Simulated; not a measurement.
`ClBB[SeH]` + `CCCF` → `FCBCl` + `CCB[SeH]`  (formal exchange of groups at a B–B bond)

Computed with an electronic-structure code on PBE0-D4/def2-TZVP structures; ΔE is electronic, products minus reactants. CCSD(T)/CBS is the MP2 limit (def2-TZVPP, def2-QZVPP) plus CCSD(T) − MP2 in def2-TZVPP, frozen cores. Functionals use def2-TZVPP. For Se outer-core shells are correlated without core-valence functions, which leaves a few kJ/mol of doubt a bond. Scalar relativity is left out up to krypton. Each species was taken in one conformer, which may not be the lowest.

Q: Is it downhill or uphill in electronic energy at CCSD(T)/CBS, and by how much? (Best estimate.)

A: Computed: Downhill: ΔE = -7.4 kcal/mol.

Q: What do these levels give: PBE-D4, r2SCAN-D4, ωB97M-V, MP2/def2-TZVPP, CCSD(T)/def2-TZVPP, HF/def2-QZVPP? (An estimate is asked.)

A: Computed: PBE-D4 -7.6, r2SCAN-D4 -8.0, ωB97M-V -8.8, MP2/def2-TZVPP -8.4, CCSD(T)/def2-TZVPP -7.3, HF/def2-QZVPP -7.2 kcal/mol.

Largest T1 diagnostic among the species: 0.014.

Wall-clock times of runs on species here: PBE0-D4/def2-TZVP vibrational analysis (3 runs), 71 s to 1.7 min each. They ran on 2 to 4 threads of various Arm Neoverse and Intel Xeon processors. Shared hosts; development build.
